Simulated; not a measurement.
Saddle point of CH₅InOS, closed shell (CH₅InOS ([CH3][In]([OH])[SH]) → CH₃InS ([CH3][In][S]) + H₂O (still joined by a long In–O bond); bonds formed: O2–H4; bonds broken: S3–H4; bonds weakened to dative contacts: In1–O2), PBE0-D4/def2-TZVP structure:

In1  (-0.459, -0.483, 0.061)
O2  (-0.048, 0.255, -1.920)
S3  (-1.628, -1.931, -1.280)
H4  (-0.796, -0.836, -2.094)
C5  (0.414, 0.541, 1.692)
H6  (0.811, 0.289, -2.351)
H7  (-0.029, 0.213, 2.631)
H8  (0.249, 1.610, 1.558)
H9  (1.486, 0.342, 1.704)
(Å)

Energies are electronic, without zero-point energy. Barriers and step energies count from the start structure reached by relaxing down the imaginary mode; all methods use the PBE0-D4 structures, on which another method's saddle can fall below an end. Computed with an electronic-structure code (basis: def2-TZVPP, with def2-QZVPP for the basis limit); correlated methods freeze the cores. Filled d shells of the heavier atoms are correlated. Core potentials replace the inner electrons of the atoms past krypton. The def2 sets are not built for correlating such inner shells, so the correlated values are less sure here. B3LYP uses VWN-RPA correlation. Extrapolation: Hartree–Fock as exp(−7.88 √X), correlation as X^−2.97.

```
      method  barrier (kcal/mol)  step energy (kcal/mol)
       SPW92               10.56                    4.58
      PBE-D4               15.71                    5.44
     BLYP-D4               18.41                    5.60
   r2SCAN-D4               17.94                    7.15
      B97M-V               20.67                    7.14
     PBE0-D4               19.10                    6.78
    B3LYP-D4               20.87                    6.75
  r2SCAN0-D4                   ?                    7.54
    BHLYP-D4               25.03                    8.53
CAM-B3LYP-D4               22.57                    9.31
     wB97X-V               23.60                   10.90
     wB97M-V                   ?                    8.83
      B2PLYP               21.28                    7.65
    PBE-QIDH               21.07                    8.22
  RPA on PBE               22.47                    9.27
          HF               33.86                   11.54
         MP2                   ?                    7.53
        CCSD               24.88                    9.55
     CCSD(T)               22.43                    8.54
```

Question: Fill in the withheld barriers. (An estimate is asked for; the value comes from the calculation.)

Answer: By the calculation: wB97M-V 22.35; r2SCAN0-D4 20.25; MP2 20.18 kcal/mol. Each is the energy of the saddle less that of the start structure, by the same method.

For comparison, the barrier by CCSD(T) at an estimated basis limit (MP2 extrapolated from triple and quadruple zeta, plus CCSD(T) − MP2 in triple zeta) is 21.78 kcal/mol.

T1 diagnostic: at most 0.016.

Labels in which every atom is bracketed show which atoms are joined, not bond orders.

For scale, one of the runs: CCSD(T)/def2-TZVPP, 224 basis functions, launched by `dft run in.yaml --threads 4 --pin off --events-out ev --progress --plain --max-ram 9574MiB`. The run took 2.5 min on 4 CPU threads of an Arm Neoverse V1 (shared host), with 3.9 GiB of host memory at its peak.
